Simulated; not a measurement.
The same molecule with X = B, Al, In. PBE0-D4/def2-TZVP geometries, multiplicity 1. Each molecule was computed in one conformer, which needn't be the lowest.

Elements past krypton have def2 core potentials.

| X | molecule | mean X–H bond length / Å | mean X–O bond length / Å | LUMO energy (ωB97M-V/def2-TZVPP) / eV | HOMO–LUMO gap (ωB97M-V/def2-TZVPP) / eV | HOMO–LUMO gap (B3LYP/def2-TZVPP) / eV |
| --- | --- | --- | --- | --- | --- | --- |
| B | `BOC(C)C` | 1.201 | 1.338 | 1.54 | 12.38 | 7.74 |
| Al | `CC(C)[O][AlH2]` | 1.582 | 1.681 | 0.67 | 10.79 | 6.51 |

(1) Give the row for X = In, `CC(C)[O][InH2]`. (Best estimate.)

Answers

(1) The program gave:
```csv
X,molecule,mean X–H bond length / Å,mean X–O bond length / Å,LUMO energy (ωB97M-V/def2-TZVPP) / eV,HOMO–LUMO gap (ωB97M-V/def2-TZVPP) / eV,HOMO–LUMO gap (B3LYP/def2-TZVPP) / eV
In,`CC(C)[O][InH2]`,1.708,1.986,-0.11,9.58,5.30
```

From B to In the mean X–H bond length rises at each step, by 0.507 Å in all; the mean X–O bond length rises at each step, by 0.648 Å in all; the LUMO energy (ωB97M-V/def2-TZVPP) falls at each step, by 1.65 eV in all; the HOMO–LUMO gap (ωB97M-V/def2-TZVPP) falls at each step, by 2.80 eV in all; the HOMO–LUMO gap (B3LYP/def2-TZVPP) falls at each step, by 2.44 eV in all. Bonds lengthen as the atom grows down the group.

B3LYP here is the variant with VWN-RPA as its local correlation; programs differ in this.

Positive LUMOs are unbound, so they and the gaps depend on the basis.

Wall-clock times of runs on species here (14 atoms): PBE0-D4/def2-TZVPP single point (3 runs), 2.1 to 3.9 s each on 2 to 4 threads, plus one NVIDIA H100 GPU for one of the runs; PBE0-D4/def2-TZVP vibrational analysis (3 runs), 1.9 to 4.1 min each on 2 to 4 threads, plus one NVIDIA H100 GPU for one of the runs. They ran on AMD EPYC 7R13 or Arm Neoverse V1 (where recorded). Some hosts and some GPUs were shared, so the times are rough. The program was a development build.
